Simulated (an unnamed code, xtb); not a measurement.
# Relative energy of two isomers of C7H7O+

We compare a, `C1=C[C+]2OC=C[C@@H]2C1`, a singlet, with b, `C=Cc1cccc[o+]1`, a singlet. Both are isolated ions in the gas phase, relaxed with PBE0-D3(BJ)/def2-SVP; the shapes shown needn't be the lowest conformers.

a (Å):

```json
{"atom": "C", "x (Å)": "-0.6586", "y (Å)": "-0.1512", "z (Å)": "2.8089"}
{"atom": "C", "x (Å)": "-1.9716", "y (Å)": "0.0643", "z (Å)": "2.4888"}
{"atom": "C", "x (Å)": "-1.9890", "y (Å)": "0.1452", "z (Å)": "1.0779"}
{"atom": "C", "x (Å)": "-2.2517", "y (Å)": "-0.3230", "z (Å)": "-1.0287"}
{"atom": "C", "x (Å)": "-0.9236", "y (Å)": "-0.2137", "z (Å)": "-0.9097"}
{"atom": "C", "x (Å)": "-0.6533", "y (Å)": "0.2697", "z (Å)": "0.4798"}
{"atom": "C", "x (Å)": "0.2460", "y (Å)": "-0.2488", "z (Å)": "1.6214"}
{"atom": "O", "x (Å)": "-2.9029", "y (Å)": "-0.1001", "z (Å)": "0.2089"}
{"atom": "H", "x (Å)": "-0.2934", "y (Å)": "-0.2813", "z (Å)": "3.8325"}
{"atom": "H", "x (Å)": "-2.8308", "y (Å)": "0.0746", "z (Å)": "3.1590"}
{"atom": "H", "x (Å)": "-2.9262", "y (Å)": "-0.5457", "z (Å)": "-1.8526"}
{"atom": "H", "x (Å)": "-0.2047", "y (Å)": "-0.3085", "z (Å)": "-1.7225"}
{"atom": "H", "x (Å)": "-0.4445", "y (Å)": "1.3605", "z (Å)": "0.3910"}
{"atom": "H", "x (Å)": "1.1967", "y (Å)": "0.2872", "z (Å)": "1.7585"}
{"atom": "H", "x (Å)": "0.5013", "y (Å)": "-1.3100", "z (Å)": "1.4522"}
```

b (Å):

```xyz
15

C    -2.2502   -1.0137    1.5894
C    -1.9554    0.2237    1.1544
C    -1.3905    0.5051   -0.1404
C    -1.0770    1.7798   -0.6142
C    -0.5361    1.9177   -1.8833
C    -0.3110    0.7766   -2.6737
C    -0.6423   -0.4396   -2.1438
O    -1.1579   -0.5424   -0.9284
H    -2.6781   -1.1646    2.5831
H    -2.0759   -1.9003    0.9742
H    -2.1368    1.0989    1.7829
H    -1.2650    2.6426    0.0265
H    -0.2857    2.9097   -2.2680
H     0.1123    0.8360   -3.6773
H    -0.5263   -1.4085   -2.6333
```

Runs give these differences E(b) − E(a): GFN2-xTB −0.121 eV; HF/STO-3G −0.043 eV (at GFN2-xTB geometries); r2SCAN-D4/def2-SVP −0.770 eV (at GFN2-xTB geometries).

Task: Estimate E(b) − E(a) at the level CCSD(T)/def2-SVP + ΔMP2/def2-TZVPP.

Result: Calculated at CCSD(T)/def2-SVP + ΔMP2/def2-TZVPP: E(b) − E(a) = −0.661 eV, so structure b lies lower.

Level by level:

```csv
level,geometry,E(b) − E(a) (eV),departure from the last row (eV),"job, with rough time for the two"
GFN2-xTB,GFN2-xTB,−0.121,+0.539,optimisation
HF/STO-3G,GFN2-xTB,−0.043,+0.618,"single point, 0.62 s"
r2SCAN-D4/def2-SVP,GFN2-xTB,−0.770,−0.109,"single point, 6.9 s"
PBE0-D3(BJ)/def2-SVP,PBE0-D3(BJ)/def2-SVP,−0.609,+0.052,"optimisation, 50 s"
HF/def2-SVP,PBE0-D3(BJ)/def2-SVP,−0.912,−0.252,part of the CCSD(T) run
MP2/def2-SVP,PBE0-D3(BJ)/def2-SVP,−0.752,−0.091,part of the CCSD(T) run
CCSD(T)/def2-SVP,PBE0-D3(BJ)/def2-SVP,−0.704,−0.043,single point
CCSD(T)/def2-SVP + ΔMP2/def2-TZVPP,PBE0-D3(BJ)/def2-SVP,−0.661,,"single point, 2.6 min"
```

As drawn, b has 4 C∷C, 2 C∷O in place of 1 C=C, 4 C–C, 2 C–O (∷ is an aromatic bond). Structure a has 2 5-membered rings, b a 6-membered ring (with an aromatic ring).

The levels shown agree on the order. The largest departure from CCSD(T)/def2-SVP + ΔMP2/def2-TZVPP is that of HF/STO-3G, 0.618 eV. The last row adds to CCSD(T) the change of the MP2 difference between the two basis sets, here +0.043 eV.

With thermal terms from frequencies at re-optimised GFN2-xTB minima (ideal gas, soft modes damped towards free rotors, one conformer each, 298.15 K, 1 atm): the zero-point term adds −0.025 eV; ΔH is −0.657 and ΔG −0.726 eV.

The correlated steps freeze 8 core orbitals. Mirror images aren't counted in ΔG. Codes used: unnamed code, xtb 6.7.1; the last row on 4 threads of Arm Neoverse N1 on a shared host.
